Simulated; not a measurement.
One change: `[CH3][Sc]([Cl])[Cl]` becomes `[NH2][Sc]([Cl])[Cl]`.

PBE0-D4/def2-TZVP geometries, multiplicity 1. Each molecule was computed in one conformer, which needn't be the lowest.

Scalar relativity is left out up to krypton.

```csv
property,`[CH3][Sc]([Cl])[Cl]`
size of the dipole moment (PBE/def2-TZVPP) / D,1.37
HOMO–LUMO gap (B3LYP/def2-TZVPP) / eV,4.45
LUMO energy (ωB97M-V/def2-TZVPP) / eV,-1.01
HOMO energy (ωB97M-V/def2-TZVPP) / eV,-10.13
HOMO energy (B3LYP/def2-TZVPP) / eV,-7.56
size of the dipole moment (ωB97M-V/def2-TZVPP) / D,1.38
```

Question: What does the change do to each property? (Best estimate.)

Answer: The calculation gave: 
| property | `[NH2][Sc]([Cl])[Cl]` | shift |
| --- | --- | --- |
| size of the dipole moment (PBE/def2-TZVPP) / D | 2.76 | 1.39 |
| HOMO–LUMO gap (B3LYP/def2-TZVPP) / eV | 5.06 | 0.61 |
| LUMO energy (ωB97M-V/def2-TZVPP) / eV | -0.72 | 0.29 |
| HOMO energy (ωB97M-V/def2-TZVPP) / eV | -10.47 | -0.34 |
| HOMO energy (B3LYP/def2-TZVPP) / eV | -7.85 | -0.29 |
| size of the dipole moment (ωB97M-V/def2-TZVPP) / D | 2.73 | 1.35 |

With PBE0 the HOMO falls by 0.26 eV and the LUMO rises by 0.31 eV, so the gap widens by about 0.57 eV. PBE moves the HOMO by -0.28 eV and ωB97M-V by -0.34 eV. Dipoles are sizes alone; their direction can turn.

B3LYP here is the variant with VWN-RPA as its local correlation; programs differ in this.

Wall times of runs on species here (6 to 7 atoms): PBE0-D4/def2-TZVPP single point (2 runs), 2.8 to 4.4 s each; B97M-V/def2-TZVPP single point (2 runs), 8.5 to 14 s each; PBE0-D4/def2-TZVP relaxation (2 runs), 19 to 21 s each; PBE0-D4/def2-TZVP vibrational analysis (2 runs), 83 s to 1.9 min each. They ran on 2 to 4 threads of Arm Neoverse V2 (where recorded). Some hosts were shared, and the program was a development build.
